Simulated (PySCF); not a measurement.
Intended: HBF, charge +1, singlet, geometry from GFN2-xTB (a state made from the parent by changing its charge), PBE0/def2-SVP run with PySCF.

The PySCF input:
```python
from pyscf import gto, scf, dft

mol = gto.M(
    atom='''
B    -0.00000000   -0.00000000   -0.64034455
F     0.00000000    0.00000000    0.55728834
H    -0.00000000   -0.00000000   -1.81387235
''',
    basis='def2-svp',
    charge=1,
    verbose=3,
)

mf = dft.RKS(mol)
mf.xc = '0.25*HF + 0.75*PBE + PBE'
mf.kernel()
```

What the program printed (banner, timings and long lists left out):

```
converged SCF energy = -139.435083238283
```

### Question
What went wrong, and how is it mended?

### Answer
The text has no comma between exchange and correlation. The run ends without an error, but with the wrong result: -139.43508 Eh against -124.72353 Eh for the correct input (-14.71 Eh). Signs: functional in use 0.25*HF + 0.75*PBE + PBE in place of pbe0. Mend: '0.25*HF + 0.75*PBE, PBE'.
```diff
 mf = dft.RKS(mol)
-mf.xc = '0.25*HF + 0.75*PBE + PBE'
+mf.xc = 'pbe0'
 mf.kernel()
```
